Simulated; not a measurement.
Reaction (substitution at a C–F bond): `FC1[SiH2]S1` + NH₃ → `NC1[SiH2]S1` + H–F

Isolated molecules relaxed with PBE0-D4/def2-TZVP; ΔE leaves out vibrations. CBS: MP2 limit from def2 TZ/QZ plus the TZ coupled-cluster correction, frozen cores. This one scheme is used for every species. DFT in def2-TZVPP. Each species was taken in one conformer, which may not be the lowest.

```
             level  ΔE (kJ/mol)
            r2SCAN        -27.0
           r2SCANh        -28.3
     HF/def2-TZVPP        -20.5
CCSD(T)/def2-TZVPP        -34.2
```

What does CCSD(T)/CBS give? (Best estimate.)

The program gave: -36.5 kJ/mol. The listed levels differ from it by 9.5, 8.2, 16.0, 2.3 kJ/mol.

Largest T1 diagnostic among the species: 0.014.

From r2SCAN to r2SCAN0 (25 % exact exchange), in def2-TZVPP and without D4, ΔE moves by −3.1 kJ/mol. At CCSD(T), def2-SVP lies +3.1 kJ/mol from the extrapolated value and def2-TZVPP +2.2 kJ/mol. The D4 term adds −6.9 kJ/mol with B3LYP and −3.7 kJ/mol with PBE0; it sums over pairs of atoms, weighted by their polarisabilities, and B3LYP, whose exchange is more repulsive, gets the larger term.

B3LYP here is the variant with VWN-RPA as its local correlation; programs differ in this.

CCSD(T)/CBS has its own doubt, a few kJ/mol and more with outer-core shells, so smaller differences from it don't rank the levels.

Wall times of runs on species here (2 to 9 atoms): CCSD(T)/def2-SVP single point (4 runs), 0.15 to 3.8 s each; PBE0-D4/def2-TZVP vibrational analysis (4 runs), 1.2 s to 2.7 min each. They ran on 2 threads of various AMD EPYC, Arm Neoverse and Intel Xeon processors (where recorded). Some hosts were shared, and the program was a development build.
